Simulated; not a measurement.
Coupled-cluster diagnostics for Cu(C2H4)Me (C3H7Cu).

Geometry of the singlet (PBE-D4/def2-SVP):

Cartesian coordinates in Å:
```
Cu -0.004 -0.150 0.256
C -0.653 1.135 -1.257
C 0.578 0.609 -1.591
H -1.590 0.685 -1.627
H -0.744 2.121 -0.770
H 1.513 1.157 -1.384
H 0.666 -0.278 -2.241
C 0.058 -1.161 1.891
H 0.892 -0.843 2.552
H 0.169 -2.251 1.705
H -0.885 -1.024 2.466
```

Correlated methods freeze 12 core orbitals.

(1) Estimate the CCSD(T) correlation energy, the shares of MP2 and (T), T1 and the reference's ⟨S²⟩ for: charge 0, singlet, own geometry in def2-TZVP; and the rough time on 4 threads of Arm Neoverse V1 on a shared host.

## Answers

(1) 
| state | basis | correlation (eV) | MP2 share (%) | (T) share (%) | T1 | ⟨S²⟩ (pure) | wall time |
| --- | --- | --- | --- | --- | --- | --- | --- |
| charge 0, singlet, own geometry | def2-TZVP | -27.255 | 99.2 | 4.5 | 0.027 | 0.00 (0.00) | 58 s |
Customary marks for T1 are 0.02 (closed shells), 0.045 (open shells) and about 0.05 (3d metals). T1 exceeds 0.02 in 1 of 1 rows and 0.045 in 0; the higher it lies, the less the single-reference result can be trusted.
